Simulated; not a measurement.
Ideal-gas functions of CH3ClO2Si, SMILES `O[Si]1(Cl)CO1` at 500 K and 1 bar, from a frequency run at PBE0-D4/def2-TZVP.

Molar mass 110.57 g/mol, point group C1 (symmetry number 1), electronic degeneracy 1, moments of inertia 101.41, 188.346, 253.598 u Å². Harmonic wavenumbers (cm⁻¹, unscaled): 184, 217, 252, 287, 336, 515, 689, 752, 780, 828, 948, 1082, 1090, 1153, 1463, 3105, 3185, 3903.

Use S(trans) = R[1.5 ln M + 2.5 ln T − 1.1517]; rotational temperatures θ = 24.2544 K / I; S(rot) = R[ln(√π/σ · √(T³/θAθBθC)) + 1.5]; for each mode x = 1.438777 ν̃/T, S = R[x/(eˣ − 1) − ln(1 − e⁻ˣ)] and H = RT x/(eˣ − 1); 1 cm⁻¹ = 0.0119627 kJ/mol; R = 8.31446 J/(mol·K).

Question: By hand: the entropy, in J/(mol·K).

Answer: Translation 178.3. Rotation: θ = 0.2392, 0.1288, 0.0956 K, giving 119.0. Vibration, mode by mode: 13.70, 12.36, 11.17, 10.14, 8.91, 5.77, 3.86, 3.35, 3.14, 2.82, 2.15, 1.58, 1.55, 1.34, 0.65, 0.01, 0.01, 0.00, in all 82.5. Electronic 0.0. Sum 379.8 J/(mol·K).

Question: By hand: H − E and G − E in kJ/mol, counted from the electronic energy.

Answer: Zero-point energy ½ × 20769 × 0.0119627 = 124.2; thermal vibration 23.3; translation, rotation and pV give 4 RT = 16.6. H − E = 164.1 kJ/mol, and G − E = 164.1 − 500 × 379.8/1000 = -25.8 kJ/mol.

Vibration gives 22 % of the entropy. The sum counts one conformer and one mirror image; others add a mixing term.

Wall times of runs on this molecule (8 atoms): PBE0-D4/def2-TZVP relaxation, 36 s; PBE0-D4/def2-TZVP vibrational analysis, 2.3 min. They ran on 2 threads of Arm Neoverse V2. The hosts were shared, so the times are rough. The program was a development build.
